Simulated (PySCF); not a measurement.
**Partial charges of (HMg-mu-Me)2**

Species: (HMg-mu-Me)2, C₂H₈Mg₂.
Z-matrix (Å and degrees, PBE0-D3(BJ)/def2-SVP geometry), rows numbered from 1:
```
Mg
H   1  1.7060
C   1  2.2531  2  125.29
Mg  3  2.2616  1   74.82  2  -178.33
H   4  1.7061  3  129.46  1   178.02
C   4  2.2539  3  105.17  1    -0.73
H   3  1.1075  1   98.76  2   -61.04
H   3  1.1080  1  152.64  2   153.86
H   3  1.1084  1   86.40  2    43.79
H   6  1.1075  1  118.70  2    86.82
H   6  1.1080  1   80.74  2   -13.81
H   6  1.1083  1  134.10  2  -112.03
```

Density: PBE0/pcSseg-1 (PySCF); schemes: Mulliken, IAO, Hirshfeld and ESP-fitted. Isolated species at its PBE0-D3(BJ)/def2-SVP geometry, gas phase.

Question: Atoms with like bonding are taken together and averaged. At which atom do the 4 schemes differ most?

Answer: At C3/C6: from -1.196 (IAO) to -0.313 e (Hirshfeld), 0.883 e apart.

Question: For which atoms does the sign change between the 4 schemes (beyond +0.03 e in one, beyond −0.03 e in another)?

Answer: For none.

Question: Give the atomic charges in each scheme.

Answer: In e; atoms taken as equivalent share a row and are averaged (×n: the atom named and its like, n in all):

```json
{"atom": "Mg1/Mg4", "environment": "magnesium bonded to 2 C and H", "Mulliken": "+0.934", "IAO": "+1.307", "Hirshfeld": "+0.499", "ESP-fitted": "+0.796"}
{"atom": "H2/H5", "environment": "hydrogen on Mg1", "Mulliken": "-0.355", "IAO": "-0.551", "Hirshfeld": "-0.275", "ESP-fitted": "-0.449"}
{"atom": "C3/C6", "environment": "carbon bonded to 2 Mg and 3 H", "Mulliken": "-1.071", "IAO": "-1.196", "Hirshfeld": "-0.313", "ESP-fitted": "-0.692"}
{"atom": "H7 (×6)", "environment": "hydrogen on C3", "Mulliken": "+0.164", "IAO": "+0.147", "Hirshfeld": "+0.030", "ESP-fitted": "+0.115"}
```

Mean size of the charges over all atoms: IAO 0.582 e, Mulliken 0.475 e, ESP-fitted 0.381 e, Hirshfeld 0.196 e. Each set sums to the total charge, 0, to within 0.001 e. The Mulliken scheme gives each basis function's population to the atom it is centred on and halves the overlap population of two atoms between them.

Question: Sum the charges by element.

Answer: 
```tsv
element	atoms	Mulliken	IAO	Hirshfeld	ESP-fitted
Mg	2	+1.867	+2.614	+0.999	+1.592
H	8	+0.274	-0.221	-0.372	-0.207
C	2	-2.142	-2.393	-0.626	-1.385
```

Question: How many electrons does the ESP-fitted scheme count on Mg1?

Answer: Its own charge is +0.797 e, so Z − q = 11.203.

The run behind these numbers computed NMR shieldings as well. Hardware: one thread, Arm Neoverse V1, on a shared host. Cost: 6.4 s of wall time.
